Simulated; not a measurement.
Values are calculated unless marked as measured or tabulated.
Species: Sg+. Configuration: [Rn] 5f14 6d3 7s1.5 7p0.5 (fractional occupations, a model configuration).

Code: a radial shooting solver on a logarithmic mesh with Libxc functionals. Model: scalar-relativistic Kohn-Sham, PBE, spin-polarised, spherical densities, finite nucleus; open shells are filled with parallel spins first (spin-orbit coupling, left out, can overturn this in heavy ions); Fermi nuclear charge, rms radius 5.97 fm (estimated from 0.836 A^(1/3) + 0.57 fm).

Energy parts (eV):
part                       energy
total                 -1100810.97
kinetic                1394555.40
electron-nucleus      -2876932.72
Hartree                 398271.98
exchange-correlation    -16705.63

Orbitals (lengths in bohr, moments of r in powers of bohr; <r^-3> diverges for s and p1/2; r(max) is where P^2 peaks):
| orbital | occ. | eigenvalue (eV) | <r> | <r^-3> | <1/r> | r(max) |
|---|---|---|---|---|---|---|
| 1s up | 1 | -165710.6 | 0.01087 | - | 163.2 | 0.006076 |
| 1s down | 1 | -165710.6 | 0.01087 | - | 163.2 | 0.006076 |
| 2s up | 1 | -32854.74 | 0.04558 | - | 38.56 | 0.03813 |
| 2s down | 1 | -32854.66 | 0.04558 | - | 38.56 | 0.03813 |
| 2p up | 3 | -25612.40 | 0.04466 | 89220 | 29.09 | 0.03432 |
| 2p down | 3 | -25612.34 | 0.04466 | 89220 | 29.09 | 0.03432 |
| 3s up | 1 | -8668.237 | 0.1184 | - | 13.93 | 0.1094 |
| 3s down | 1 | -8668.216 | 0.1184 | - | 13.93 | 0.1094 |
| 3p up | 3 | -6717.979 | 0.1263 | 22920 | 11.35 | 0.1161 |
| 3p down | 3 | -6717.957 | 0.1263 | 22920 | 11.35 | 0.1161 |
| 3d up | 5 | -5389.800 | 0.1159 | 2179 | 10.31 | 0.09577 |
| 3d down | 5 | -5389.756 | 0.1159 | 2179 | 10.31 | 0.09577 |
| 4s up | 1 | -2398.303 | 0.2530 | - | 6.108 | 0.2424 |
| 4s down | 1 | -2398.247 | 0.2530 | - | 6.108 | 0.2424 |
| 4p up | 3 | -1765.470 | 0.2796 | 6482 | 5.115 | 0.2667 |
| 4p down | 3 | -1765.417 | 0.2796 | 6482 | 5.115 | 0.2667 |
| 4d up | 5 | -1259.290 | 0.2886 | 576.2 | 4.596 | 0.2692 |
| 4d down | 5 | -1259.228 | 0.2886 | 576.2 | 4.597 | 0.2692 |
| 4f up | 7 | -767.8318 | 0.2762 | 134.5 | 4.250 | 0.2283 |
| 4f down | 7 | -767.7739 | 0.2762 | 134.5 | 4.250 | 0.2283 |
| 5s up | 1 | -588.8270 | 0.5059 | - | 2.864 | 0.4875 |
| 5s down | 1 | -588.6919 | 0.5059 | - | 2.864 | 0.4875 |
| 5p up | 3 | -382.0927 | 0.5794 | 1761 | 2.389 | 0.5516 |
| 5p down | 3 | -381.9789 | 0.5794 | 1760 | 2.389 | 0.5517 |
| 5d up | 5 | -203.3346 | 0.6617 | 134.5 | 2.022 | 0.6104 |
| 5d down | 5 | -203.2197 | 0.6615 | 134.5 | 2.023 | 0.6104 |
| 5f up | 7 | -39.8903 | 0.8642 | 19.68 | 1.518 | 0.7034 |
| 5f down | 7 | -39.5249 | 0.8581 | 19.86 | 1.526 | 0.7029 |
| 6s up | 1 | -100.8795 | 1.082 | - | 1.242 | 0.9987 |
| 6s down | 1 | -100.1679 | 1.077 | - | 1.249 | 0.9967 |
| 6p up | 3 | -50.8452 | 1.370 | 291.3 | 0.9484 | 1.220 |
| 6p down | 3 | -49.4057 | 1.357 | 299.6 | 0.9587 | 1.213 |
| 6d up | 3 | -13.4531 | 2.127 | 10.40 | 0.5989 | 1.705 |
| 6d down | 0 | -11.2530 | 2.143 | 10.63 | 0.5998 | 1.682 |
| 7s up | 1 | -15.6038 | 2.739 | - | 0.4597 | 2.422 |
| 7s down | 0.5 | -13.4543 | 2.804 | - | 0.4488 | 2.441 |
| 7p up | 0.5 | -7.7804 | 3.856 | 29.93 | 0.3230 | 3.332 |
| 7p down | 0 | -6.3128 | 4.067 | 24.68 | 0.3038 | 3.473 |

The highest occupied level is 7p up at -7.780 eV. The configuration is held as typed, so some empty levels lie below it. The density falls to 0.001 e/bohr^3 at r = 4.58 bohr. Summed over all electrons, <r^2> = 75.37 bohr^2, which gives a Langevin (diamagnetic) susceptibility term of -59.7 x 10^-6 cm^3/mol. The electron density at the nucleus is 2.341e+07 e/bohr^3 (large components only). The spin density at the nucleus is 390.5 e/bohr^3 (1s 0.9, 2s -3.6, 3s 1.9, 4s 2.4, 5s 1.5, 6s -85.7, 7s 473.1). Spin moment in Bohr magnetons: 4.

Cost: the calculation behind this took 0.49 s (wall time) on one thread (processor not recorded).
